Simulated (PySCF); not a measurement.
Al(F)2(Cl)(OH2) (AlClF₂H₂O), SMILES O.[F][Al]([F])[Cl] (of its parts, which are bonded in the computed structure), neutral, multiplicity 1.

The structure is a stationary point at PBE0-D3(BJ)/def2-SVP.

The numbers are results of PBE0/def2-TZVP (PySCF), not measurements.

Symmetry labels are those of the subgroup Cs that the program uses (full group Cs).

Computed valence orbital energies around the gap with their symmetry:
```csv
orbital,symmetry,energy (eV)
HOMO−7,A",-12.26
HOMO−6,A',-11.67
HOMO−5,A",-11.24
HOMO−4,A',-11.21
HOMO−3,A",-11.04
HOMO−2,A',-10.48
HOMO−1,A',-9.11
HOMO,A",-9.01
LUMO,A',-0.83
LUMO+1,A',0.88
LUMO+2,A",1.36
LUMO+3,A',2.32
```
